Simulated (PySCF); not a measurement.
# Heteronuclear NMR

Numbering as in the mapped SMILES `[CH3:1][C:2]([CH3:3])=[C:4]([CH:5]=[O:6])[CH2:7][SiH2:8][Cl:9]` (H(Xn): hydrogen on atom n).

PySCF 2.14 calculation with coordinates at the GFN2-xTB level and GIAO PBE0/pcSseg-1 shieldings; gas phase, non-relativistic Hamiltonian, equivalent nuclei averaged, a single conformation.

Problem. Predict the 29Si NMR data.

Solution. 
```csv
atoms,environment,σ (ppm),δ (ppm)
Si8,"silicon bonded to C, Cl, 2 H",398.1,-47.2
```

Shieldings were converted by a linear fit to measured shifts: 29Si: δ = 279.94 − 0.822σ (rms 8.9 ppm, 72 shifts, 25.8 ppm with the 6 outliers that the fit left out vs TMS, solution or neat liquid). A few per cent of atoms miss by over 2 rms, more outside the fitted compound classes.

On a 600 MHz spectrometer 29Si resonates near 119.2 MHz, so 1 ppm is 119.2 Hz.

Problem. Predict the 17O NMR data.

Solution. 
```json
{"atoms": "O6", "environment": "aldehyde oxygen", "σ (ppm)": "-219.6", "δ (ppm)": "466.7"}
```

Shieldings were converted by a linear fit to measured shifts: 17O (scatter 10.7 ppm rms, 12.2 ppm with the 3 outliers that the fit left out vs liquid water, solution or neat liquid). Occasional misses reach two or three times the rms, and more in compound classes unlike the fitted ones.

On a 300 MHz spectrometer 17O resonates near 40.7 MHz, so 1 ppm is 40.7 Hz.

The PBE0/pcSseg-1 NMR shielding run behind this (20 atoms in its input) took 1.7 min of wall time on one thread of Intel Xeon at 2.7 GHz, with a peak memory of 1 GiB. The host was shared with other jobs.
